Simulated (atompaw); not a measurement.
**Building the PAW (atompaw) potential for potassium (LDA (PW92), scalar-relativistic).**

atompaw 4.2.0.5 was run on this input:

```
K 19
LDA-PW scalarrelativistic loggrid 1500 logderivrange -3 5 201
4 4 0 0 0 0
4 0 0.75
4 1 0.25
0 0 0
c
c
c
v
c
v
v
2
3.00 2.95 2.05 1.75
y
2.5
n
n
y
0.1
y
1.6
n
custom rrkj gramschmidtortho sinc
bessel
3.00
3.00
1.65
3.00
3.00
3.00
PWSCFOUT
UPFDX 0.0125d0 UPFXMIN -7.d0 UPFZMESH 19.d0
END
```

Command:

```bash
atompaw < K.input > K.log
```

Resulting log (summary file):

```
[... start of the log left out ...]
   Valence                  :      -88.21051379245810

 PAW parameters:
       lmax =            2
         rc =    3.0079984060674043
        irc =         1095
   rc_shape =    2.9596528813239273
    rc_vloc =    2.0554520868713939
    rc_core =    1.7621874291509263
   Vloc: truncated form - Vps(r)=A.sin(qr)/r for r<rc
   Projector type: RRKJ pseudization + Gram-Schmidt ortho.
   Sinc^2 compensation charge shape zeroed at   2.9597E+00

 Number of basis functions     6
 No.   n  nodes  l      Energy         Cp coeff         Occ
  1    4    3    0   -0.1921056E+00  0.1000000E+01  0.7500000E+00
  2  999    4    0    0.2500000E+01  0.1659744E+00  0.0000000E+00
  3    3    1    1   -0.1412799E+01  0.1000000E+01  0.6000000E+01
  4    4    2    1   -0.7441494E-01  0.3063327E+00  0.2500000E+00
  5  999    0    2    0.1000000E+00  0.1000000E+01  0.0000000E+00
  6  999    1    2    0.1600000E+01  0.3042062E+00  0.0000000E+00

 Eigenvalues of overlap operator (in the basis of projectors):
    1       -4.84242979E-01
    2        5.07857650E-02
    3        4.93206183E-01
    4        1.88002430E+01
    5        2.20991160E+01
    6        3.18921073E+01

The overlap operator has at least one negative eigenvalue!
It might be not positive definite...
Program is stopping.
This probably means that your projectors are too similar
or that your PAW basis is incomplete.
Advice: try to change your input parameters (f.i. : reference energies).
```

The run stopped because the overlap operator built from these waves and projectors is not positive definite.

The run took about 2.9 s on one core of a shared server CPU.
